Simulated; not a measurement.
(1) Predict a relaxed structure of Be(CCH)2 (C4H2Be), charge 0, singlet, at r2SCAN-D4/def2-SVP.

Answers

(1) 
| atom | x (Å) | y (Å) | z (Å) |
| --- | --- | --- | --- |
| Be1 | -0.001 | -0.004 | -0.003 |
| C2 | 0.736 | 0.853 | -1.184 |
| C3 | 1.290 | 1.498 | -2.068 |
| H4 | 1.776 | 2.064 | -2.845 |
| C5 | -0.737 | -0.859 | 1.179 |
| C6 | -1.289 | -1.496 | 2.070 |
| H7 | -1.776 | -2.055 | 2.851 |
Point group D∞h (tolerance 0.1 Å). This is one stationary point.

The r2SCAN-D4/def2-SVP relaxation behind this (7 atoms in its input) took 2.8 s (wall time) on 4 threads of Arm Neoverse V2. The host was shared with other jobs. The program was a development build.
